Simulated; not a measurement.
`CCOBF` + `FCS` → `FBSCF` + `CCO`  (ligand exchange at a B–O bond)

Program: an electronic-structure code. Geometries: PBE0-D4/def2-TZVP. ΔE: electronic, gas phase. CCSD(T)/CBS adds triple-zeta CCSD(T) − MP2 to the extrapolated MP2 energy (def2 sets, frozen cores). Functionals use def2-TZVPP. One conformer a species, not always the lowest.

```csv
species,r2SCAN-D4 energy (Eh)
`CCOBF`,-279.81429
`FCS`,-537.91401
`FBSCF`,-662.68519
`CCO`,-155.01475
```

Task: Work out ΔE.

Result: ΔE = (-662.68519) + (-155.01475) − (-279.81429) − (-537.91401) = 0.02836 Eh = +74.5 kJ/mol. CCSD(T)/CBS gives +77.1 kJ/mol.

Task: What do rigid-rotor, harmonic-oscillator terms from PBE0-D4/def2-TZVP frequencies (298.15 K, 1 bar) make of the CCSD(T)/CBS value? (Best estimate.)

Result: the program gave: ΔZPE = +4.1 kJ/mol, ΔH = +81.6 kJ/mol, ΔS = 1 J/(mol·K), ΔG = +81.4 kJ/mol.

Largest T1 diagnostic among the species: 0.013.

From PBE to PBE0 (25 % exact exchange), in def2-TZVPP and without D4, ΔE moves by +3.3 kJ/mol. At CCSD(T), def2-SVP lies +12.2 kJ/mol from the extrapolated value and def2-TZVPP +1.8 kJ/mol. Leaving LDA and LC-ωPBE aside and taking each functional with its dispersion term where it has one, the values, not all of them listed here, spread over 20.0 kJ/mol, from revPBE-D4 to CAM-B3LYP-D4. LDA lies +6.6 kJ/mol from PBE without D4.

Wall-clock times of runs on species here (6 to 11 atoms): revPBE-D4/def2-TZVPP single point (4 runs), 1.1 to 2.6 s each; PBE0-D4/def2-TZVP vibrational analysis (4 runs), 38 s to 2.3 min each. They ran on 2 to 4 threads of Arm Neoverse V1 (where recorded). Some hosts were shared with other jobs. The program was a development build.
